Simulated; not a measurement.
Reactions of `CC[Si]OC`.

Isolated molecules relaxed with PBE0-D4/def2-TZVP; ΔE leaves out vibrations. CCSD(T)/CBS is the MP2 limit (def2-TZVPP, def2-QZVPP) plus CCSD(T) − MP2 in def2-TZVPP, frozen cores. This one scheme is used for every species, atoms too. Functionals use def2-TZVPP. Open shells (•) are unrestricted, without spin–orbit coupling. Spin–orbit coupling would lower the free atoms: a little for C, O, Si. def2 core potentials past Kr. For In outer-core shells are correlated without core-valence functions, so the limit isn't a true one: a few kJ/mol of doubt a bond, and 10 to 20 or more in all where bonds break to atoms. Each species was taken in one conformer, which may not be the lowest.

```csv
reaction,PBE0-D4 (kJ/mol),ωB97X-V (kJ/mol),CCSD(T)/CBS(def2) (kJ/mol)
`CC[Si]OC` → `CC(C)O[SiH]`,4,0,0
`CC[Si]OC` → `CO[SiH]` + `C=C`,155,146,136
`CC[Si]OC` → 3 C• + 8 H• + O• + Si•,4957,4959,4953
`CC[Si]OC` + `OBO` → `COBO` + `CO[Si]C`,39,35,41
`CC[Si]OC` → `CC[SiH]` + `C=O`,257,252,250
`CC[Si]OC` + `[CH3][AlH][SH]` → `[CH3][AlH][S]C` + `CC[Si]O`,-37,-32,-37
`CC[Si]OC` + NH₃ → `CO[Si]N` + `CC`,-128,-133,-129
`CC[Si]OC` + `C[O][In]([CH3])[Cl]` → `CC[O][In]([CH3])[Cl]` + `CO[Si]C`,-29,-30,-31
`CC[Si]OC` → `[CH2]` (triplet) + `CC[Si]O`,375,391,376
`CC[Si]OC` → `CC(C)[Si]O`,-52,-48,-54
```

Largest T1 diagnostic: 0.015, for `CO[SiH]`.

Wall times of runs on species here (3 to 14 atoms): PBE0-D4/def2-TZVPP single point (19 runs), 0.35 to 4.9 s each on 2 to 4 threads, plus one NVIDIA H100 GPU for one of the runs; PBE0-D4/def2-TZVP vibrational analysis (16 runs), 1.9 s to 4.1 min each on 2 to 4 threads. They ran on various AMD EPYC and Arm Neoverse processors (where recorded). Some hosts and some GPUs were shared, so the times are rough. The program was a development build.
